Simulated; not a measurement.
**Molecular dynamics of C₂H₂SSi**

Input:

```yaml
crystal:
  periodic: [false, false, false]
  atoms:
    - { symbol: C, position_ang: [-1.209802, 0.980792, 0.198499] }
    - { symbol: Si, position_ang: [0.48598, 0.403457, 0.211027] }
    - { symbol: C, position_ang: [0.63338, -1.45669, 0.192362] }
    - { symbol: S, position_ang: [1.404726, -2.767265, 0.522253] }
    - { symbol: H, position_ang: [-0.013514, 0.769273, -1.216236] }
    - { symbol: H, position_ang: [-1.30077, 2.070442, 0.092095] }
magnetization:
  spin_polarized: true
basis:
  gaussian: { orbitals: def2-mTZVP }
hamiltonian:
  xc: b3lyp
  dispersion: d4
md:
  timestep: 0.5
  n_steps: 200
  ensemble: nve
  temperature: 100.0
  initial_velocities: maxwell_boltzmann
  seed: 8993
```

Run as:

```bash
$ dft run input.yaml --threads 2 --pin off --max-ram 3072MiB --backend cpu --events-out ev --progress --plain --runs-dir out
```

It starts at the highest image of a converged band. Of that band: Neighbouring images differ by up to 1.7 eV, so the band resolves the path poorly. A vibrational analysis at the climbing image gives one clearly imaginary mode, 918i cm⁻¹: a first-order saddle point.

Output, in part (step lines, the closing report, with atoms numbered from 0):

```
md step     0: t =     0.00 fs  T =   100.0 K  F+E_penalty+E_count = -20815.12754420 eV  E_kin = 0.051704 eV  conserved = -20815.07584020 eV  (161 SCF iters)
md step     1: t =     0.50 fs  T =    98.5 K  F+E_penalty+E_count = -20815.12675232 eV  E_kin = 0.050925 eV  conserved = -20815.07582746 eV  (41 SCF iters)
md step     2: t =     1.00 fs  T =    94.1 K  F+E_penalty+E_count = -20815.12446971 eV  E_kin = 0.048667 eV  conserved = -20815.07580281 eV  (44 SCF iters)
md step     3: t =     1.50 fs  T =    87.6 K  F+E_penalty+E_count = -20815.12106992 eV  E_kin = 0.045299 eV  conserved = -20815.07577138 eV  (43 SCF iters)
md step     4: t =     2.00 fs  T =    79.9 K  F+E_penalty+E_count = -20815.11703755 eV  E_kin = 0.041298 eV  conserved = -20815.07573913 eV  (42 SCF iters)
md step     5: t =     2.50 fs  T =    71.9 K  F+E_penalty+E_count = -20815.11287498 eV  E_kin = 0.037164 eV  conserved = -20815.07571138 eV  (42 SCF iters)
md step     6: t =     3.00 fs  T =    64.5 K  F+E_penalty+E_count = -20815.10901830 eV  E_kin = 0.033327 eV  conserved = -20815.07569164 eV  (42 SCF iters)
md step     7: t =     3.50 fs  T =    58.2 K  F+E_penalty+E_count = -20815.10578185 eV  E_kin = 0.030101 eV  conserved = -20815.07568087 eV  (42 SCF iters)
[... lines left out ...]
Total energy: -20815.86910355 eV, -764.9690800525 hartree
Atom 0 at    -1.131940     0.787249     0.403974 Å, force    -0.781376     0.261080     0.225843 eV/Å
Atom 1 at     0.431433     0.455987    -0.032024 Å, force     1.960626    -0.975025     0.348685 eV/Å
Atom 2 at     0.923459    -1.279347     0.529193 Å, force     0.169454     0.551285    -0.699461 eV/Å
Atom 3 at     1.282125    -2.800110     0.489347 Å, force    -0.360394     0.555539     0.156176 eV/Å
Atom 4 at     1.753384     1.248163    -0.126141 Å, force    -0.874205    -0.390780     0.024198 eV/Å
Atom 5 at    -2.032745     1.365659     0.358551 Å, force    -0.114105    -0.002100    -0.055442 eV/Å
Dipole moment:     0.232299    -0.070140    -0.173855 e Å
```

The steps, from the saved trajectory:

```tsv
time (fs)	T (K)	potential energy less start (eV)	conserved less start (meV/atom)
0.0	100	0.000	0.00
3.0	64	0.019	0.02
6.0	50	0.026	0.02
9.0	66	0.018	0.01
12.0	51	0.026	0.03
15.0	109	-0.004	0.03
18.0	225	-0.064	0.02
21.0	361	-0.135	0.04
24.0	632	-0.275	0.02
27.0	960	-0.445	-0.01
30.0	1178	-0.557	-0.01
33.0	1236	-0.588	-0.03
36.0	1121	-0.528	0.01
39.0	1079	-0.506	0.02
42.0	1158	-0.547	0.00
45.0	1212	-0.575	0.02
48.0	1273	-0.607	-0.01
51.0	1240	-0.589	-0.01
54.0	1159	-0.548	0.02
57.0	1208	-0.573	-0.01
60.0	1221	-0.580	-0.04
63.0	1030	-0.481	0.01
66.0	825	-0.375	0.00
69.0	616	-0.266	0.02
72.0	494	-0.203	0.02
75.0	458	-0.185	0.00
78.0	405	-0.157	0.04
81.0	491	-0.202	0.01
84.0	612	-0.265	0.01
87.0	789	-0.356	0.02
90.0	1080	-0.507	0.00
93.0	1313	-0.627	0.00
96.0	1465	-0.706	0.00
99.0	1538	-0.744	-0.01
```

All steps were run. The conserved energy stayed within 0.042 meV per atom of its start (net change 0.0048 meV per atom), so the integration is sound. The system heated up, since it started high on the potential surface and ran downhill. A run of 0.1 ps of so small a system gives no equilibrium averages.

The step under study would form Si2–H5 and break C1–H5. These pairs go: Si2–H5 1.56 → 1.54 Å, C1–H5 1.86 → 2.97 Å. In the last frame they stand as after the step (other bonds may differ from the relaxed reactants and products). It ends as one piece, C2H2SSi. Pairs count as bonded within 1.25 times the sum of covalent radii (0.12 Å more for H–H).

Last frame:

```xyz
6
Properties=species:S:1:pos:R:3
C -1.132 0.787 0.404
Si 0.431 0.456 -0.032
C 0.923 -1.279 0.529
S 1.282 -2.800 0.489
H 1.753 1.248 -0.126
H -2.033 1.366 0.359
```

Run time: 6.8 min on 2 threads of Intel(R) Xeon(R) Platinum 8488C (Sapphire Rapids), with other jobs on the host, peak memory 0.26 GiB.
